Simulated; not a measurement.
All-electron atom: Es- in [Rn] 5f12 7s2. Method: scalar-relativistic Kohn-Sham, LDA (Slater exchange, VWN5 correlation), spin-polarised, spherical densities, point nucleus; open shells are filled with parallel spins first (spin-orbit coupling, left out, can overturn this in heavy ions); hard spherical wall at 2.5 bohr; computed with a radial shooting solver on a logarithmic mesh with Libxc functionals.

Normalised radial functions P(r) = r R(r), r in bohr:

```
   r/bohr * 5f up, o 6d down (the largest magnitude, 1, reaches the edge; | marks zero, & curves that meet)
0.0007619                             &
0.0009921                             &
 0.001302                             &
 0.001709                             &
 0.002244                             &
 0.002921                             &
 0.003835                             &
 0.005033                             &
 0.006606                             &
 0.008602                             &
  0.01129                             &
  0.01482                             *o
  0.01945                             *o
  0.02533                             * o
  0.03325                             *  o
  0.04364                             |*  o
  0.05729                             | *   o
  0.07459                             |  *   o
  0.09791                             |     &
   0.1285                             | o       *
   0.1687                        o    |            *
   0.2197                    o        |             *
   0.2883                     o       |         *
   0.3784                             *o
   0.4967                *            |           o
   0.6468      *                      |              o
    0.849  *                          |    o
    1.114    *            o           |
    1.463   o     *                   |
    1.905   o             *           |
      2.5                             &
```

5f up: eigenvalue 48.307 eV, 1 radial node at r = 0.378 bohr, <r> = 1.10 bohr, 90 % of the charge inside 1.69 bohr. 6d down (empty): eigenvalue 65.486 eV, 3 radial nodes at r = 0.140, 0.368, 0.920 bohr, <r> = 1.56 bohr, 90 % of the charge inside 2.05 bohr.

Run time: the run behind this took 0.38 s (wall time) on one thread (processor not recorded).
